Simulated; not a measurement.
All-electron atom: Gd+ in [Xe] 4f7 5d1 6s1 (the NIST ground configuration). Calculated with a radial shooting solver on a logarithmic mesh with Libxc functionals: scalar-relativistic Kohn-Sham, PBE, spin-unpolarised, spherical densities, point nucleus.

Local quantities along the radius. ELF = 1/(1 + alpha^2) is the electron localisation function; alpha = (tau - tau_W)/tau_unif compares the Pauli kinetic energy density with that of the uniform gas. tau is taken from the large components.

```
   r/bohr * ELF (the largest magnitude, 0.999, reaches the edge; | marks zero)
 0.001444 |                                                      *
 0.001957 |                                                      *
 0.002673 |                                                      *
 0.003623 |                                                      *
  0.00491 |                                                      *
 0.006654 |                                                      *
 0.009018 |                                                     *
  0.01222 |                                                    *
  0.01656 |                                               *
  0.02245 |                              *
  0.03067 |                 *
  0.04156 |                       *
  0.05633 |                                     *
  0.07634 |                                      *
   0.1035 |                      *
   0.1402 |                     *
     0.19 |                                      *
   0.2575 |                                  *
   0.3518 |           *
   0.4768 |                                  *
   0.6462 |                                    *
   0.8758 |                  *
    1.187 |                      *
    1.609 |                                 *
     2.18 |                 *
    2.955 |     *
    4.037 |           *
    5.471 |            *
    7.414 | *
    10.05 *
```

On this mesh the ELF has minima near r = 0.031, 0.12, 0.35, 1.0, 3.0 bohr, which separate the shells, and maxima near 0.066 (0.74), 0.22 (0.74), 0.56 (0.73), 1.6 (0.62), 4.7 (0.28).

Self-consistent cycle (total energy in hartree, residual of the potential): 1: -11268.65394, 5e+00; 2: -11270.51668, 2e+00; 3: -11270.87254, 6e-01; 4: -11270.86563, 2e-01; 5: -11270.87263, 8e-02; 6: -11270.87530, 4e-02; 7: -11270.87558, 1e-02; 8: -11270.87562, 5e-03; 9: -11270.87562, 3e-04; 10: -11270.87562, 2e-04; 11: -11270.87562, 1e-06; 12: -11270.87562, 5e-08; 13: -11270.87562, 2e-08; 14: -11270.87562, 5e-09.

Timing: the run behind this took 0.16 s of wall time on one thread (processor not recorded).
